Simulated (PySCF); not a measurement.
Theory: PBE0-D3(BJ)/def2-SVP geometry optimisation, gas phase in PySCF. Rigid rotors, one computed conformer each. Atoms past krypton carry def2 core potentials.

Species:
1. `[CH3:1][O:2][c:3]1[cH:4][cH:5][c:6]([CH3:7])[cH:8][cH:9]1` with C1–O2–C3–C4 180°
2. `[PH3]->[Pd]<-[PH3]` (Pd(PH3)2)
3. `O=[N+]([O-])C1=CC=CS1`
4. `[CH3:1]/[C:2]1=[CH:3]/[CH2:4][C@H:5]([F:6])/[CH:7]=[CH:8]\[CH2:9][CH2:10]1` with C2–C3–C4–C5 -78°, C3–C4–C5–F6 -145°, C4–C5–C7–C8 -60°, C7–C8–C9–C10 58°
5. `[H]/[N:5]=[CH:4]\[GeH2:3][N:2]=[CH2:1]` with C1–N2–Ge3–C4 120°, N2–Ge3–C4–N5 -135°
6. `Cc1cccc(C)c1N`

Rotational constants (MHz) and dipole components (D):

| set | A | B | C | μa | μb | μc |
| --- | --- | --- | --- | --- | --- | --- |
| P | 2268 | 1761 | 1004 | 0.00 | 1.86 | 0.83 |
| Q | 55995 | 1345 | 1345 | 0.00 | 0.04 | 0.00 |
| R | 3834 | 1529 | 1093 | 4.60 | 0.92 | 0.00 |
| S | 7686 | 1895 | 1695 | 1.68 | 0.91 | 1.50 |
| T | 4812 | 985.3 | 826.4 | 0.38 | 1.15 | 0.04 |
| U | 2020 | 1004 | 729.5 | 2.14 | 0.81 | 0.09 |

Question: Match each set to its species.

Answer: P = 6, Q = 2, R = 3, S = 5, T = 1, U = 4.

- 1 (set T): mass 122.1 u, 9 heavy atoms, longest extent 8.1 Å, near-prolate asymmetric top, Ia, Ib, Ic = 105.0, 512.9, 611.5 u·Å².
- 2 (set Q): mass 173.9 u, 3 heavy atoms, longest extent 6.5 Å, Ia, Ib, Ic = 9.0, 375.6, 375.6 u·Å².
- 3 (set R): mass 129.0 u, 8 heavy atoms, longest extent 5.7 Å, Cs, asymmetric top, Ia, Ib, Ic = 131.8, 330.6, 462.4 u·Å².
- 4 (set U): mass 140.1 u, 10 heavy atoms, longest extent 6.8 Å, C1, asymmetric top, Ia, Ib, Ic = 250.2, 503.3, 692.7 u·Å².
- 5 (set S): mass 132.0 u, 5 heavy atoms, longest extent 6.0 Å, C1, near-prolate asymmetric top, Ia, Ib, Ic = 65.8, 266.6, 298.1 u·Å².
- 6 (set P): mass 121.1 u, 9 heavy atoms, longest extent 6.8 Å, Cs, asymmetric top, Ia, Ib, Ic = 222.9, 287.0, 503.1 u·Å².

Point groups hold within 0.08 Å; constants that symmetry makes equal can differ a little in the computed geometry, and forbidden dipole components can keep a residue. No structure here is proved a minimum.

Time and hardware: 6 timed runs behind this (PBE0-D3(BJ)/def2-SVP geometry optimisation; inputs of 9 to 23 atoms) took 35 s to 4 min of wall time each (median 70 s), on one thread of various AMD EPYC, Arm Neoverse and Intel Xeon processors (where recorded). Some hosts were shared with other jobs.
